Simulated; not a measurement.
A set of 12 reactions (ligand exchange), with CCSD(T)/CBS values in kJ/mol:

```json
{"reaction": "`B[C](=C)[AlH][F]` + H₂S → `BS` + `C=[CH][AlH][F]`", "ΔE": "-80.6"}
{"reaction": "`C#[C][Hf]([OH])([Cl])[N](C)C` + NH₃ → `C[N](C)[Hf]([NH2])([OH])[Cl]` + `C#C`", "ΔE": "-19.5"}
{"reaction": "`[CH3][Bi]([F])[Cl]` + HCl → `[CH3][Bi]([Cl])[Cl]` + H–F", "ΔE": "-43.5"}
{"reaction": "`C[Si](O)(O)O` + `BO` → `BO[Si](C)(O)O` + H₂O", "ΔE": "4.1"}
{"reaction": "`[SiH3][SiH]1CS1` + HI → `I[SiH]1CS1` + SiH₄", "ΔE": "-82.7"}
{"reaction": "`B[CH2][GeH3]` + `[AsH3]` → `B[AsH2]` + `[CH3][GeH3]`", "ΔE": "-1.9"}
{"reaction": "`[OH][Al]([SH])[O][SiH3]` + `O[SiH3]` → `[OH][Al]([O][SiH3])[O][SiH3]` + H₂S", "ΔE": "-46.0"}
{"reaction": "`F[Si](F)(Cl)[S][GeH2][Cl]` + H₂Se → `[Cl][GeH2][SeH]` + `F[Si](F)(S)Cl`", "ΔE": "-1.0"}
{"reaction": "`[F][Ti]([F])([F])[SH]` + `OCC(F)(F)F` → `FC(F)(F)C[O][Ti]([F])([F])[F]` + H₂S", "ΔE": "-46.2"}
{"reaction": "`O[SiH2]B(O)F` + `C[SiH](N)O` → `C[SiH](O)N[SiH2]O` + `OBF`", "ΔE": "-112.5"}
{"reaction": "`OB[CH2][AlH2]` + `[OH][GaH2]` → `[AlH2][O][GaH2]` + `CBO`", "ΔE": "-134.6"}
{"reaction": "`CB(N)F` + HBr → `NB(F)Br` + CH₄", "ΔE": "-72.2"}
```

Program: an electronic-structure code. Geometries: PBE0-D4/def2-TZVP. ΔE: electronic, gas phase. CCSD(T)/CBS is the MP2 limit (def2-TZVPP, def2-QZVPP) plus CCSD(T) − MP2 in def2-TZVPP, frozen cores. This one scheme is used for every species. DFT in def2-TZVPP. B3LYP here is the variant with VWN-RPA as its local correlation; programs differ in this. def2 core potentials past Kr. For As, Bi, Br, Ga, Ge, Hf, I, Se, Ti outer-core shells are correlated without core-valence functions, which leaves a few kJ/mol of doubt a bond. Scalar relativity is left out up to krypton. One conformer a species, not always the lowest.

Problem. Give the mean, mean absolute and largest difference (level minus CCSD(T)/CBS, kJ/mol) for: PBE-D4, r2SCAN-D4, B3LYP-D4, ωB97X-V, PBE, r2SCAN, HF/def2-TZVPP, MP2/def2-TZVPP, SCS-MP2/def2-TZVPP, CCSD/def2-TZVPP, CCSD(T)/def2-TZVPP, MP2/def2-QZVPP, SCS-MP2/def2-QZVPP, MP2/CBS(def2). (Best estimate.)

Solution. The program gave:
```tsv
level	mean	mean absolute	largest
PBE-D4	6.0	7.2	16.2
r2SCAN-D4	2.0	3.6	8.5
B3LYP-D4	0.6	2.8	5.1
ωB97X-V	1.7	3.3	10.6
PBE	6.4	9.0	21.3
r2SCAN	2.1	4.1	9.4
HF/def2-TZVPP	-5.2	6.8	-23.1
MP2/def2-TZVPP	-2.0	3.7	-9.2
SCS-MP2/def2-TZVPP	-2.0	3.6	-8.7
CCSD/def2-TZVPP	-0.7	3.1	-7.6
CCSD(T)/def2-TZVPP	0.4	2.2	7.0
MP2/def2-QZVPP	-2.3	3.6	-11.1
SCS-MP2/def2-QZVPP	-2.1	3.2	-8.2
MP2/CBS(def2)	-2.4	3.9	-13.9
```

The largest T1 diagnostic in the set is 0.025, for `[F][Ti]([F])([F])[SH]` (customary mark 0.02).

CCSD(T)/CBS is a level of theory with its own doubt, and the functionals carry their triple-zeta basis error, so these figures describe this set and don't rank the functionals.

Wall times of runs on species here (2 to 16 atoms): PBE-D4/def2-TZVPP single point (46 runs), 0.2 to 8 s each on 2 to 8 threads, plus one NVIDIA H100 GPU for 6 of the runs; r2SCAN-D4/def2-TZVPP single point (46 runs), 0.45 to 16 s each on 2 to 8 threads, plus one NVIDIA H100 GPU for 6 of the runs; MP2/def2-QZVPP single point (29 runs), 4.3 to 51 s each on 2 to 8 threads, plus one NVIDIA H100 GPU for 6 of the runs; PBE0-D4/def2-TZVP vibrational analysis (43 runs), 0.8 s to 4.6 min each on 2 to 8 threads, plus one NVIDIA H100 GPU for 3 of the runs. They ran on various AMD EPYC, Arm Neoverse and Intel Xeon processors (where recorded). Some hosts and some GPUs were shared with other jobs. The program was a development build.
